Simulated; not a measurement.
Reactions of CH$_{5}$OPS (`OCSP`).

Isolated molecules relaxed with PBE0-D4/def2-TZVP; ΔE leaves out vibrations. CBS: MP2 limit from def2 TZ/QZ plus the TZ coupled-cluster correction, frozen cores. This one scheme is used for every species. Functionals use def2-TZVPP. Elements past krypton have def2 core potentials. For Ge, In, Se outer-core shells are correlated without core-valence functions, which leaves a few kJ/mol of doubt a bond. Scalar relativity is left out up to krypton. Each species was taken in one conformer, which may not be the lowest.

```tsv
reaction	CCSD(T)/CBS(def2) (kcal/mol)
`OCSP` + `CCN[SiH3]` → `CCN([SiH3])P` + `OCS`	6.8
`OCSP` + `NCS` → `NCSCO` + `PS`	-4.1
`OCSP` + H₂ → `CSP` + H₂O	-25.0
`OCSP` + `[CH3][ZnH]` → `[CH3][Zn][PH2]` + `OCS`	-9.8
`OCSP` + H₂Se → `P[SeH]` + `OCS`	0.4
`OCSP` + H₂ → PH₃ + `OCS`	?
`OCSP` + `C=N` → `C=NCO` + `PS`	?
`OCSP` + `N=[CH][GeH2][SH]` → `[PH2][GeH2][SH]` + `N=CSCO`	-7.3
`OCSP` + `[CH3][InH][CH2][SiH3]` → `[CH3][InH][PH2]` + `OCSC[SiH3]`	-2.6
`OCSP` + NH₃ → `NCSP` + H₂O	?
```

Question: Fill in the missing values. (Best estimate.)

Answer: The calculation gave: `OCSP` + H₂ → PH₃ + `OCS`: -0.4 kcal/mol; `OCSP` + `C=N` → `C=NCO` + `PS`: -0.8 kcal/mol; `OCSP` + NH₃ → `NCSP` + H₂O: -5.5 kcal/mol.

Largest T1 diagnostic: 0.014, for `[CH3][Zn][PH2]`.

Wall times of runs on species here: PBE0-D4/def2-TZVP vibrational analysis (21 runs), 0.15 s to 5 min each. They ran on 2 to 4 threads of various AMD EPYC, Arm Neoverse and Intel Xeon processors (where recorded). Some shared hosts; development build.
